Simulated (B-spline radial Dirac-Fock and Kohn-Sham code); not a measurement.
## Form factor and incoherent scattering function of Bk

System: the free berkelium atom in the configuration [Rn] 5f8 6d1 7s2 (not the ground configuration).

The computed values come from a radial B-spline solver: Dirac-Fock orbitals of the configuration average with a finite nucleus. f₀ is the Fourier transform of the spherical electron density, S the Waller-Hartree incoherent function, and s = sin θ/λ. The electron scattering factor follows from the Mott-Bethe formula f_e = 0.023934 Å⁻¹·(Z − f₀)/s².

```
s (Å⁻¹)      f₀       S  f_e (Å)
      0  97.000   0.000        –
   0.05  95.306   2.188   16.218
    0.1  91.394   5.862   13.418
   0.15  86.823   9.309   10.826
    0.2  82.134  12.564    8.895
   0.25  77.478  15.530    7.476
    0.3  73.002  18.290    6.382
   0.35  68.825  20.922    5.505
    0.4  65.007  23.415    4.786
   0.45  61.548  25.741    4.190
    0.5  58.417  27.912    3.694
    0.6  52.966  31.916    2.928
    0.7  48.353  35.615    2.376
    0.8  44.383  39.048    1.968
    0.9  40.931  42.229    1.657
      1  37.902  45.183    1.414
    1.1  35.212  47.909    1.222
    1.2  32.787  50.387    1.067
    1.4  28.528  54.595    0.836
    1.6  24.886  58.007    0.674
    1.8  21.812  60.939    0.555
      2  19.311  63.592    0.465
    2.5  15.243  69.446    0.313
      3  13.018  74.283    0.223
    3.5  11.327  78.029    0.167
      4   9.732  80.850    0.131
      5   7.098  84.797    0.086
      6   5.573  87.520    0.061
```

f₀ starts at the number of electrons, 97, and has fallen to half at s ≈ 0.70 Å⁻¹. The sum of ⟨r²⟩ over the electrons is 99.56 bohr². It fixes the forward electron scattering factor, f_e(0) = (a₀/3)Σ⟨r²⟩ = 17.562 Å.
